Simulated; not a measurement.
All-electron atom: Zn V in [Ne] 3s2 3p4 3d10 (not the ground configuration). All-electron calculation, Dirac Kohn-Sham, PBE, spin-unpolarised, spherical densities, finite nucleus; open shells fill j = l - 1/2 first; Fermi nuclear charge, rms radius 3.9283 fm. Program: a radial shooting solver on a logarithmic mesh with Libxc functionals.

Normalised radial functions P(r) = r R(r) (large component), r in bohr:

r,3d5/2,4p1/2
0.00323,0.0000,0.0016
0.003701,0.0000,0.0020
0.004207,0.0000,0.0025
0.004781,0.0000,0.0031
0.005477,0.0001,0.0039
0.006225,0.0001,0.0049
0.007132,0.0001,0.0061
0.008106,0.0002,0.0077
0.009287,0.0002,0.0097
0.01056,0.0004,0.0121
0.012,0.0005,0.0150
0.01374,0.0008,0.0189
0.01562,0.0011,0.0234
0.0179,0.0016,0.0293
0.02034,0.0023,0.0361
0.0233,0.0034,0.0449
0.02649,0.0048,0.0548
0.0301,0.0069,0.0664
0.03449,0.0099,0.0809
0.0392,0.0139,0.0966
0.04491,0.0198,0.1155
0.05104,0.0275,0.1350
0.05848,0.0386,0.1571
0.06646,0.0528,0.1784
0.07554,0.0715,0.1989
0.08654,0.0978,0.2181
0.09836,0.1298,0.2315
0.1127,0.1732,0.2379
0.1281,0.2242,0.2337
0.1467,0.2905,0.2151
0.1668,0.3648,0.1818
0.1895,0.4505,0.1318
0.2172,0.5526,0.0606
0.2468,0.6563,-0.0210
0.2828,0.7697,-0.1176
0.3214,0.8736,-0.2098
0.3682,0.9735,-0.2980
0.4185,1.0499,-0.3602
0.4756,1.1019,-0.3912
0.5449,1.1237,-0.3802
0.6193,1.1098,-0.3233
0.7096,1.0586,-0.2140
0.8064,0.9801,-0.0713
0.9239,0.8709,0.1100
1.05,0.7517,0.2929
1.193,0.6247,0.4695
1.367,0.4900,0.6297
1.554,0.3715,0.7370
1.78,0.2610,0.7905
2.024,0.1756,0.7777
2.318,0.1064,0.7005
2.635,0.0607,0.5825
2.995,0.0314,0.4430
3.431,0.0137,0.2982
3.9,0.0055,0.1845
4.468,0.0018,0.0976
5.078,0.0005,0.0469
5.818,0.0001,0.0184
6.612,0.0000,0.0064

3d5/2: eigenvalue -74.553 eV, 0 radial nodes, <r> = 0.771 bohr, 90 % of the charge inside 1.28 bohr. 4p1/2 (empty): eigenvalue -39.834 eV, 2 radial nodes at r = 0.239, 0.853 bohr, <r> = 2.06 bohr, 90 % of the charge inside 3.00 bohr.

Cost: the run behind this took 0.06 s of wall time on one thread (processor not recorded).
